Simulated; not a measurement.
Species: C8H6O2S2, SMILES `O=S1(=O)C=CC=C1c1cccs1` (S–C–C–S torsion 180°) (charge 0, multiplicity 1).

Problem. Give a relaxed geometry from PBE0-D3(BJ)/def2-SVP run with an electronic-structure code.

Solution. One answer among several that fit: the end point of this relaxation, one of several conformers (outside a Z-matrix the atoms follow the SMILES, hydrogens last).
Cartesian coordinates (Å) in one orientation:
```xyz
18

O     -1.400     1.559     1.572
S     -1.589     0.218     1.029
O     -1.526    -0.934     1.921
C     -3.030     0.147    -0.001
C     -2.659    -0.050    -1.274
C     -1.214    -0.154    -1.497
C     -0.471    -0.035    -0.376
C      0.936    -0.070    -0.123
C      1.566     0.069     1.102
C      2.975    -0.015     1.005
C      3.402    -0.217    -0.285
S      2.097    -0.306    -1.392
H     -4.022     0.258     0.435
H     -3.369    -0.130    -2.100
H     -0.793    -0.315    -2.491
H      1.017     0.226     2.031
H      3.653     0.070     1.854
H      4.425    -0.320    -0.644
```
